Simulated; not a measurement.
One change: `FC1CCC1(F)F` becomes `FC1(F)CCC1`.

PBE0-D4/def2-TZVP geometries, multiplicity 1.

```
                               property  `FC1CCC1(F)F`
HOMO–LUMO gap (ωB97M-V/def2-TZVPP) / eV          14.02
    HOMO–LUMO gap (PBE/def2-TZVPP) / eV           7.23
  LUMO energy (ωB97M-V/def2-TZVPP) / eV           2.75
   HOMO–LUMO gap (PBE0/def2-TZVPP) / eV           9.91
    HOMO energy (B3LYP/def2-TZVPP) / eV          -8.72
    LUMO energy (B3LYP/def2-TZVPP) / eV           0.71
```

Question: What does the change do to each property? (Estimate.)

Answer: Computed: 
| property | `FC1(F)CCC1` | shift |
| --- | --- | --- |
| HOMO–LUMO gap (ωB97M-V/def2-TZVPP) / eV | 13.93 | -0.09 |
| HOMO–LUMO gap (PBE/def2-TZVPP) / eV | 7.71 | 0.48 |
| LUMO energy (ωB97M-V/def2-TZVPP) / eV | 2.70 | -0.05 |
| HOMO–LUMO gap (PBE0/def2-TZVPP) / eV | 10.12 | 0.21 |
| HOMO energy (B3LYP/def2-TZVPP) / eV | -8.67 | 0.05 |
| LUMO energy (B3LYP/def2-TZVPP) / eV | 0.90 | 0.19 |

B3LYP here is the variant with VWN-RPA as its local correlation; programs differ in this.

Positive LUMOs are unbound, so they and the gaps depend on the basis.

Wall-clock times of runs on species here (12 atoms): PBE0-D4/def2-TZVPP single point (2 runs), 2.7 to 4 s each; PBE0-D4/def2-TZVP vibrational analysis (2 runs), 2.9 to 4.9 min each. They ran on 4 threads of Intel Xeon Platinum 8259CL (where recorded). Some hosts were shared, and the program was a development build.
